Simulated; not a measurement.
Results of a calculation; reference values are marked as such.
Ra+, 87 electrons, occupied as [Rn] 7s1.

Code: a radial shooting solver on a logarithmic mesh with Libxc functionals. Model: scalar-relativistic Kohn-Sham, Slater X-alpha with alpha = 0.667, spin-unpolarised, spherical densities, finite nucleus; Fermi nuclear charge, rms radius 5.7211 fm.

Energy parts (hartree):
part                   energy
total             -24940.9755
kinetic            28801.9513
electron-nucleus  -62707.4537
Hartree             9378.7378
exchange            -414.2109

Orbitals (lengths in bohr, moments of r in powers of bohr; r(max) is where P^2 peaks):
| orbital | occ. | eigenvalue (hartree) | r(max) |
|---|---|---|---|
| 1s | 2 | -3823.573 | 0.008793 |
| 2s | 2 | -702.9306 | 0.05170 |
| 2p | 6 | -592.8939 | 0.04365 |
| 3s | 2 | -174.4648 | 0.1460 |
| 3p | 6 | -143.5372 | 0.1476 |
| 3d | 10 | -114.7181 | 0.1204 |
| 4s | 2 | -42.87458 | 0.3261 |
| 4p | 6 | -32.74794 | 0.3465 |
| 4d | 10 | -21.90091 | 0.3504 |
| 4f | 14 | -10.16846 | 0.3076 |
| 5s | 2 | -9.05256 | 0.6883 |
| 5p | 6 | -6.01695 | 0.7650 |
| 5d | 10 | -2.69859 | 0.8820 |
| 6s | 2 | -1.45044 | 1.516 |
| 6p | 6 | -0.77413 | 1.833 |
| 7s | 1 | -0.26092 | 3.857 |

The highest occupied level is 7s at -7.100 eV. The electron density at the nucleus is 4.827e+06 e/bohr^3 (large components only). The density falls to 0.001 e/bohr^3 at r = 4.79 bohr. Summed over all electrons, <r^2> = 80.18 bohr^2, which gives a Langevin (diamagnetic) susceptibility term of -63.5 x 10^-6 cm^3/mol. For comparison, the ionisation energy in NIST's Atomic Spectra Database is 10.147 eV (measured). In exact Kohn-Sham theory the highest level is minus the ionisation energy, but local and semilocal functionals leave it too shallow, through self-interaction and a potential that decays too fast; potentials with the right tail come closer.

Beside tabulated values, note that spin-unpolarised runs miss the spin-polarisation part of the exchange energy of open shells, and scalar-relativistic runs lack spin-orbit coupling.

The run behind this needed 0.2 s of wall time on one thread (processor not recorded).
